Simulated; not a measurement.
Results of a calculation; reference values are marked as such.
The osmium ion Os4+, configuration [Xe] 4f14 5d4.

Code: a radial shooting solver on a logarithmic mesh with Libxc functionals. Model: Dirac Kohn-Sham, LDA (Slater exchange, Perdew-Wang correlation), spin-unpolarised, spherical densities, point nucleus; open shells are shared between the two j in proportion to 2j + 1.

Energy parts (hartree):
| part | energy |
|---|---|
| total | -17268.2900 |
| kinetic | 19603.3951 |
| electron-nucleus | -43162.2753 |
| Hartree | 6620.0238 |
| exchange-correlation | -329.4336 |

Orbitals (lengths in bohr, moments of r in powers of bohr; <r^-3> diverges for s and p1/2):
| orbital | occ. | eigenvalue (hartree) | <r^2> | <r^-3> | small-component weight |
|---|---|---|---|---|---|
| 1s1/2 | 2 | -2710.473 | 0.0004338 | - | 8.26e-02 |
| 2s1/2 | 2 | -473.1687 | 0.006590 | - | 1.88e-02 |
| 2p1/2 | 2 | -453.1865 | 0.004687 | - | 1.89e-02 |
| 2p3/2 | 4 | -396.9685 | 0.005883 | 17900 | 1.69e-02 |
| 3s1/2 | 2 | -111.3912 | 0.04296 | - | 6.22e-03 |
| 3p1/2 | 2 | -102.4439 | 0.03930 | - | 6.17e-03 |
| 3p3/2 | 4 | -90.18686 | 0.04583 | 4092 | 5.61e-03 |
| 3d3/2 | 4 | -75.16659 | 0.03535 | 711.2 | 5.50e-03 |
| 3d5/2 | 6 | -72.50959 | 0.03713 | 599.0 | 5.34e-03 |
| 4s1/2 | 2 | -24.82026 | 0.2109 | - | 2.08e-03 |
| 4p1/2 | 2 | -21.06833 | 0.2164 | - | 1.99e-03 |
| 4p3/2 | 4 | -18.18009 | 0.2510 | 964.8 | 1.77e-03 |
| 4d3/2 | 4 | -12.01645 | 0.2699 | 148.3 | 1.57e-03 |
| 4d5/2 | 6 | -11.48143 | 0.2826 | 122.2 | 1.51e-03 |
| 5s1/2 | 2 | -5.04018 | 1.120 | - | 4.98e-04 |
| 5p1/2 | 2 | -3.86675 | 1.327 | - | 4.22e-04 |
| 4f5/2 | 6 | -3.66853 | 0.3735 | 23.69 | 1.13e-03 |
| 4f7/2 | 8 | -3.56501 | 0.3846 | 22.55 | 1.10e-03 |
| 5p3/2 | 4 | -3.39743 | 1.562 | 154.9 | 3.63e-04 |
| 5d3/2 | 1.6 | -1.81156 | 2.634 | 14.75 | 2.16e-04 |
| 5d5/2 | 2.4 | -1.75945 | 2.767 | 12.00 | 2.06e-04 |
| 6s1/2 | 0 | -1.51498 | 5.924 | - | 1.10e-04 |
| 6p1/2 | 0 | -1.21470 | 7.551 | - | 8.96e-05 |
| 6p3/2 | 0 | -1.13063 | 8.547 | 28.75 | 8.18e-05 |

The highest occupied level is 5d5/2 at -47.877 eV. Summed over all electrons, <r^2> = 32.71 bohr^2, which gives a Langevin (diamagnetic) susceptibility term of -25.9 x 10^-6 cm^3/mol. The density falls to 0.001 e/bohr^3 at r = 3.18 bohr. For comparison, the ionisation energy in NIST's Atomic Spectra Database is 55 eV (theoretical). In exact Kohn-Sham theory the highest level is minus the ionisation energy, but local and semilocal functionals leave it too shallow, through self-interaction and a potential that decays too fast; potentials with the right tail come closer.

Beside tabulated values, note that spin-unpolarised runs miss the spin-polarisation part of the exchange energy of open shells.

The calculation behind this took 0.25 s of wall time on one thread (processor not recorded).
